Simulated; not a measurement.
Values are calculated unless marked as measured or tabulated.
Trend from Cr2+ to Sg2+: ionisation energy by Delta-SCF between NIST ground configurations, and size. Level of theory: scalar-relativistic Kohn-Sham, SCAN, spin-unpolarised, spherical densities, finite nucleus; meta-GGA in the generalised Kohn-Sham scheme; Fermi nuclear charge, rms radius of each element as measured or else 0.836 A^(1/3) + 0.57 fm (a radial shooting solver on a logarithmic mesh with Libxc functionals).

species      configuration  configuration of the ion  IE (eV)  NIST (eV)       kind  outermost  <r> outermost (bohr)  r at 0.001 e/bohr^3 (bohr)
Cr2+              [Ar] 3d4                  [Ar] 3d3   30.419      30.96       exp.         3d                  1.23                        3.12
Mo2+              [Kr] 4d4                  [Kr] 4d3   26.527       27.1  semi-emp.         4d                  1.72                        3.60
W2+          [Xe] 4f14 5d4             [Xe] 4f14 5d3   25.301       26.0  semi-emp.         5d                  1.87                        3.73
Sg2+     [Rn] 5f14 6d3 7s1             [Rn] 5f14 6d3   25.750       25.8  semi-emp.         7s                  2.63                        4.05

Reference values: NIST Atomic Spectra Database (exp. = measured, semi-emp. = semi-empirical, theory = theoretical value adopted there). Spin polarisation and multiplet splitting are left out, so open shells lie too high by an amount that depends on their filling. Spin-orbit splitting is averaged out at the scalar-relativistic level.

Beside tabulated values, note that spin-unpolarised runs miss the spin-polarisation part of the exchange energy of open shells, and scalar-relativistic runs lack spin-orbit coupling.

Run times: 8 timed runs behind this needed 0.1 to 0.23 s of wall time each (median 0.15 s), on one thread (processor not recorded).
